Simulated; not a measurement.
Results of a calculation; reference values are marked as such.
Species: Mo. Configuration: [Kr] 4d5 5p1 (not the ground configuration).

Code: a radial shooting solver on a logarithmic mesh with Libxc functionals. Model: Dirac Kohn-Sham, LDA (Slater exchange, VWN5 correlation), spin-unpolarised, spherical densities, finite nucleus; open shells fill j = l - 1/2 first; Fermi nuclear charge, rms radius 4.4091 fm.

Energy parts (hartree):
total: -4044.86024
kinetic: 4192.83853
electron-nucleus: -9775.36820
Hartree: 1657.07167
exchange-correlation: -119.40225

Orbitals (lengths in bohr, moments of r in powers of bohr; r(max) is where P^2 peaks):
| orbital | occ. | eigenvalue (hartree) | <r^2> | <r> | r(max) | <1/r> |
|---|---|---|---|---|---|---|
| 1s1/2 | 2 | -727.1254 | 0.001672 | 0.03520 | 0.02290 | 43.50 |
| 2s1/2 | 2 | -102.7346 | 0.02785 | 0.1536 | 0.1299 | 9.900 |
| 2p1/2 | 2 | -94.58255 | 0.02101 | 0.1308 | 0.1009 | 9.884 |
| 2p3/2 | 4 | -90.67313 | 0.02238 | 0.1354 | 0.1048 | 9.411 |
| 3s1/2 | 2 | -17.50061 | 0.2115 | 0.4295 | 0.3843 | 3.385 |
| 3p1/2 | 2 | -14.39598 | 0.2094 | 0.4239 | 0.3712 | 3.287 |
| 3p3/2 | 4 | -13.75169 | 0.2198 | 0.4345 | 0.3806 | 3.173 |
| 3d3/2 | 4 | -8.24031 | 0.2059 | 0.4135 | 0.3204 | 2.986 |
| 3d5/2 | 6 | -8.11821 | 0.2092 | 0.4170 | 0.3231 | 2.956 |
| 4s1/2 | 2 | -2.40925 | 1.391 | 1.107 | 0.9874 | 1.240 |
| 4p1/2 | 2 | -1.52459 | 1.699 | 1.216 | 1.053 | 1.115 |
| 4p3/2 | 4 | -1.43186 | 1.791 | 1.248 | 1.078 | 1.081 |
| 4d3/2 | 4 | -0.19080 | 4.749 | 1.947 | 1.380 | 0.7065 |
| 4d5/2 | 1 | -0.18310 | 4.900 | 1.976 | 1.394 | 0.6966 |
| 5p1/2 | 1 | -0.07064 | 27.75 | 4.868 | 3.843 | 0.2620 |
| 5p3/2 | 0 | -0.06634 | 29.50 | 5.021 | 3.973 | 0.2534 |

The highest occupied level is 5p1/2 at -1.922 eV. The electron density at the nucleus is 9.045e+04 e/bohr^3. Summed over all electrons, <r^2> = 68.98 bohr^2, which gives a Langevin (diamagnetic) susceptibility term of -54.6 x 10^-6 cm^3/mol. The density falls to 0.001 e/bohr^3 at r = 4.83 bohr.

Cost: the calculation behind this took 0.17 s of wall time on one thread (processor not recorded).
